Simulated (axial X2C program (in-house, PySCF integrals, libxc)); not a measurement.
## Curves of NoSH from open-shell CI on f13 s1 d(πδ)1

Calculated with an in-house all-electron X2C program for linear molecules (integrals from PySCF): two-component X2C with atomic mean-field Coulomb and Gaunt terms, basis No dyall-v3z, S dyall-av3z, H dyall-v3z (cores contracted in-house). Orbitals come from Hartree–Fock averaged over the configuration No f13 s1 d(πδ)1; CI then distributes these electrons over the f, s, d(πδ) shells of No, the count in the first shell held.

Scan along the No–S bond with SH moving as one mass, its bond held at 1.340 Å; masses No 259.101 u, S 31.972 u, H 1.008 u. Energies in cm⁻¹ from the lowest point; levels are followed by energy order within each Ω. Lowest level at 2.530 Å: 93% f13 s2 + 6% f13 d(πδ)2.

| R (Å) | (1)Ω=1/2 | (1)Ω=3/2 | (1)Ω=5/2 | (1)Ω=7/2 | (2)Ω=1/2 | (2)Ω=3/2 | (2)Ω=5/2 |
| --- | --- | --- | --- | --- | --- | --- | --- |
| 2.353 | 1846 | 1945 | 2455 | 2780 | 12632 | 13303 | 14609 |
| 2.441 | 473 | 606 | 1088 | 1447 | 11532 | 12210 | 13471 |
| 2.530 | 0 | 149 | 599 | 971 | 11259 | 11936 | 13152 |
| 2.631 | 248 | 402 | 813 | 1183 | 11666 | 12336 | 13497 |
| 2.732 | 1061 | 1210 | 1583 | 1939 | 12581 | 13241 | 14344 |
| 2.846 | 2401 | 2539 | 2870 | 3202 | 13989 | 14634 | 15667 |
| 2.985 | 4363 | 4485 | 4768 | 5068 | 15988 | 16613 | 17557 |

**Question.** Fit the curves (1)Ω=1/2, (1)Ω=3/2, (1)Ω=5/2, (1)Ω=7/2, (2)Ω=1/2, (2)Ω=3/2, (2)Ω=5/2 near their minima.

**Answer.** From the open-shell CI curves, Te from the lowest:

| level | Te (cm⁻¹) | Re (Å) | ωe (cm⁻¹) |
| --- | --- | --- | --- |
| (1)Ω=1/2 | 0 | 2.545 | 299.3 |
| (1)Ω=3/2 | 150 | 2.544 | 297.3 |
| (1)Ω=5/2 | 594 | 2.549 | 294.1 |
| (1)Ω=7/2 | 967 | 2.548 | 291.0 |
| (2)Ω=1/2 | 11264 | 2.521 | 299.7 |
| (2)Ω=3/2 | 11942 | 2.521 | 298.2 |
| (2)Ω=5/2 | 13161 | 2.528 | 293.6 |

Without dynamic correlation distances can be off by several hundredths of an Å (long for ionic bonds, short for multiple bonds) and the wavenumbers are rough.

The 7 lowest curves are shown; the next is (3)Ω=1/2, from 13575 cm⁻¹.

Dynamic correlation is missing, so gaps between terms are too wide and other configurations may lie lower; the lowest level listed is that of this model, not necessarily the ground state. The lowest levels belong to f13 s2, not to the averaged configuration, so orbitals and distance suit them less well. With the count in the first shell held, other counts are excluded: this configuration can lie several eV above the ground configuration of the molecule. At most 4 roots were kept for each Ω > 0 (twice that for Ω = 0) within 2.2 eV of the lowest, so higher up levels can be missing between those listed; levels with Ω > 0 are doubly degenerate and listed once, Ω = 0 levels singly. Some active spinors are only partly of the character that their shell is named for, so the shell names and counts are nominal. The molecule was held linear; bending was not examined. Hydrosulfides and their kin are strongly bent in nature, so this linear model does not describe the real molecule.

Time and hardware: 9 timed runs behind this (inputs of 3 atoms) needed 4.5 to 87 s of wall time each (median 7.3 s), on one thread of Arm Neoverse V2. The hosts were shared with other jobs, which can slow a run.
